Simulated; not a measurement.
BH5S (SMILES B.S) moved off its minimum; all values from the program, cores frozen in correlated methods.
(charge 0, multiplicity 1)
```xyz
7

B     -1.15406    -0.61464    -0.17805
H     -1.24982    -1.34191     1.01323
H     -2.21114     0.27034    -0.08280
H     -1.09100    -1.52452    -1.01243
S      0.50227     0.36893     0.11471
H      1.49349    -0.62061     0.09015
H      0.94296     0.81391    -1.35891
```

Task: Give the forces (eV/Å), the total energy and the dipole at CCSD(T)/aug-cc-pV(T+d)Z.

Result: 
```tsv
atom	Fx	Fy	Fz
B1	-2.549	-1.227	2.387
H2	0.522	1.504	-1.724
H3	2.262	-1.393	-0.587
H4	0.089	1.109	0.018
S5	1.629	0.062	-3.280
H6	-1.020	0.785	0.061
H7	-0.933	-0.840	3.124
```
Energy -425.4545 hartree, dipole 4.39 D.
